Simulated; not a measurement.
Question: Species: Am54+. Configuration: [Kr] 4d5 (the NIST ground configuration). Method: Dirac Kohn-Sham, LB94 model potential, spin-unpolarised, spherical densities, finite nucleus; open shells fill j = l - 1/2 first; Fermi nuclear charge, rms radius 5.9048 fm; computed with a radial shooting solver on a logarithmic mesh with Libxc functionals. Some entries of the table are withheld. Estimate them.

| orbital | occ. | eigenvalue (eV) | r(max) (bohr) |
|---|---|---|---|
| 1s1/2 | 2 | -128345.5 | (1) |
| 2s1/2 | 2 | -26631.40 | (2) |
| 2p1/2 | 2 | -25858.11 | (3) |
| 2p3/2 | 4 | -21328.96 | (4) |
| 3s1/2 | 2 | -8876.085 | 0.1300 |
| 3p1/2 | 2 | -8521.597 | 0.1200 |
| 3p3/2 | 4 | -7445.532 | 0.1380 |
| 3d3/2 | 4 | (5) | 0.1057 |
| 3d5/2 | 6 | (6) | 0.1105 |
| 4s1/2 | 2 | -4076.913 | 0.2776 |
| 4p1/2 | 2 | (7) | 0.2716 |
| 4p3/2 | 4 | (8) | 0.3012 |
| 4d3/2 | 4 | -3321.940 | 0.2838 |
| 4d5/2 | 1 | -3251.593 | 0.2916 |

Answer: 
(1) 1s1/2 r(max) (bohr): 0.007657
(2) 2s1/2 r(max) (bohr): 0.04616
(3) 2p1/2 r(max) (bohr): 0.03257
(4) 2p3/2 r(max) (bohr): 0.04193
(5) 3d3/2 eigenvalue (eV): -6886.786
(6) 3d5/2 eigenvalue (eV): -6670.675
(7) 4p1/2 eigenvalue (eV): -3917.894
(8) 4p3/2 eigenvalue (eV): -3568.381

The run behind this took 0.07 s (wall time) on one thread (processor not recorded).
